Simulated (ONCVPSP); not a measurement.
# U: one change to an ONCV potential, before and after

| Property | Result |
| --- | --- |
| Element | U (Z = 92) |
| Generator | ONCVPSP 4.0.1 |
| Type | optimised norm-conserving Vanderbilt (ONCV) |
| Functional | PBE |
| Relativity | scalar-relativistic |
| Frozen core | [Xe] 4f14 5d10 |
| Valence charge | 14 |
| Reference configuration | 5f3 6s2 6p6 6d1 7s1.5 (charge +0.5) |
| Partial waves | 6s+7s: rc 2.05 bohr, ncon 5, nbas 10, qcut 4.5 1/bohr, 2 projectors; 6p: rc 3.10 bohr, ncon 4, nbas 7, qcut 3.7 1/bohr, 2 projectors, debl 1.5 Ha; 6d: rc 4.00 bohr, ncon 3, nbas 7, qcut 3.8 1/bohr, 3 projectors, debl 2.8 Ha; 5f: rc 2.05 bohr, ncon 4, nbas 9, qcut 9.1 1/bohr, 2 projectors, debl 0.9 Ha |
| Local potential | polynomial inside 1.95 bohr (lpopt 1, dvloc0 1 Ha) |
| Core correction | polynomial model core, fcfact 0.55 |

Change: f: rc 2.96.

Cutoffs: the cutoffs (Ha) at which the residual kinetic energy of the hardest occupied pseudo-wave falls to 1 and 0.1 mHa per electron; they do not see the model core or the augmentation charge, which bear on the density cutoff. Errors are all-electron minus pseudo energies relative to the spin-unpolarised reference configuration.

**Question.** Predict the effect on cutoff, ghosts and configuration errors.

**Answer.** The potential gets softer (30 Ha and 64 Ha → 24 Ha and 64 Ha); the number of tests with a reliable result goes from 4 to 3; the errors of the 3 common tests hardly move; neither file shows a bound ghost. A larger radius leaves more room for a smooth pseudo-wave, so fewer plane waves are needed.

| quantity | base | changed |
| --- | --- | --- |
| cutoff, loose | 30 Ha | 24 Ha |
| cutoff, tight | 64 Ha | 64 Ha |
| loose cutoff by channel | s 15 Ha, p 4.8 Ha, d 4.3 Ha, f 30 Ha | s 15 Ha, p 4.8 Ha, d 4.3 Ha, f 24 Ha |
| bound ghosts | none | none |
| GHOST(+) flags under 300 eV | s at 113.3 eV | s at 113.3 eV |
| tests with a reliable result | 4 of 4 | 3 of 4 |
| error for 5f3 6s2 6p6 6d1 7s2, meV [ΔE -2.72 eV] | +1.6 | +1.6 |
| error for 5f3 6s2 6p6 6d1 7s1, meV [ΔE 3.99 eV] | -2.3 | -2.3 |
| error for 5f3 6s2 6p6 6d1 7s0, meV [ΔE 16.03 eV] | -11 | -11 |
| s: phases at 2.08 bohr within 0.05 rad from the reference energy up to (Ha; the scan ends near 5) | 3.5 | 3.5 |
| p: phases at 3.14 bohr within 0.05 rad from the reference energy up to (Ha; the scan ends near 5) | 2.5 | 2.5 |
| d: phases at 4.07 bohr within 0.05 rad from the reference energy up to (Ha; the scan ends near 5) | 0.4 | 0.4 |
| rms error of d²Exc/dni dnj with the model core, mHa | 1.16 | 1.69 |

The phases are scanned on a grid, which can step over a narrow ghost, so a range of agreement may be shorter than given.

Timing: of two timed runs behind this, the shorter took 9.5 s of wall time and the longer 9.7 s, on one thread (processor not recorded).
